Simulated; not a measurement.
Reactions of F$_{2}$GeH$_{4}$Si (`F[SiH](F)[GeH3]`).

Gas-phase electronic energies from the program, PBE0-D4/def2-TZVP geometries. CBS: MP2 limit from def2 TZ/QZ plus the TZ coupled-cluster correction, frozen cores. This one scheme is used for every species, atoms too. Functionals use def2-TZVPP. B3LYP here is the variant with VWN-RPA as its local correlation; programs differ in this. No spin–orbit coupling; open shells (•) take unrestricted orbitals. Spin–orbit coupling would lower the free atoms: a little for F. Elements past krypton have def2 core potentials. Bonds to Ga, Ge, I, Ti are less sure, by a few kJ/mol each and by 10 to 20 or more in all where they break to atoms, as the def2 sets lack core-valence functions. Scalar relativity is left out up to krypton. One conformer a species, not always the lowest.

```
                                                                                                                                       reaction  HF/CBS(def2) (kJ/mol)  B3LYP-D4 (kJ/mol)  B2PLYP (kJ/mol)  CCSD(T)/CBS(def2) (kJ/mol)
                                                                                          `F[SiH](F)[GeH3]` + `C=C` → `C=C[SiH](F)[GeH3]` + H–F                    166                141              146                         136
                                                                                                  `F[SiH](F)[GeH3]` + NH₃ → `N[SiH](F)F` + GeH₄                    -94                -72              -77                         -73
                                                                                                 `F[SiH](F)[GeH3]` + H₂ → `F[SiH2][GeH3]` + H–F                    128                130              130                         126
                                                                                                       `F[SiH](F)[GeH3]` → F• + `F[SiH][GeH3]`•                    501                639              648                         666
                                                                                                  `F[SiH](F)[GeH3]` + H₂S → `F[SiH](F)S` + GeH₄                    -66                -57              -60                         -59
                                                                                     `F[SiH](F)[GeH3]` + `NC#CO` → `NC#C[O][GeH3]` + `F[SiH2]F`                    -50                -26              -33                         -27
`F[SiH](F)[GeH3]` + `CC1=CC(C(F)(F)F)=[O+][Ti-]([Cl])([Cl])([Cl])[O]1` → `F[SiH](Cl)[GeH3]` + `CC1=CC(C(F)(F)F)=[O+][Ti-]([F])([Cl])([Cl])[O]1`                     22                 23               29                          30
                                                                                             `F[SiH](F)[GeH3]` + HCl → `F[SiH](Cl)[GeH3]` + H–F                     58                 44               47                          40
                                                                                 `F[SiH](F)[GeH3]` + `CC(I)CF` → `F[Si](F)(F)[GeH3]` + `CC(C)I`                   -249               -241             -247                        -252
                                                             `F[SiH](F)[GeH3]` + `C[O][Ga]([SH])[SH]` → `F[SiH](S)[GeH3]` + `C[O][Ga]([F])[SH]`                     92                 85               84                          88
```

Largest T1 diagnostic: 0.022, for `CC1=CC(C(F)(F)F)=[O+][Ti-]([Cl])([Cl])([Cl])[O]1`.

Wall times of runs on species here (2 to 18 atoms): PBE0-D4/def2-TZVPP single point (25 runs), 0.05 to 7 s each on 2 to 11 threads, plus one NVIDIA H100 GPU for 3 of the runs; B3LYP-D4/def2-TZVPP single point (25 runs), 0.1 to 10 s each on 2 to 11 threads, plus one NVIDIA H100 GPU for 3 of the runs; PBE0-D4/def2-TZVP relaxation (25 runs), 0.15 to 40 s each on 2 to 11 threads, plus one NVIDIA H100 GPU for 5 of the runs; CCSD(T)/def2-TZVPP single point (25 runs), 0.1 s to 5.7 min each on 2 to 11 threads, plus one NVIDIA H100 GPU for 6 of the runs; PBE0-D4/def2-TZVP vibrational analysis (19 runs), 0.15 s to 2 min each on 2 to 4 threads, plus one NVIDIA H100 GPU for 2 of the runs. They ran on various AMD EPYC, Arm Neoverse and Intel Xeon processors (where recorded). Some hosts and some GPUs were shared, and the program was a development build.
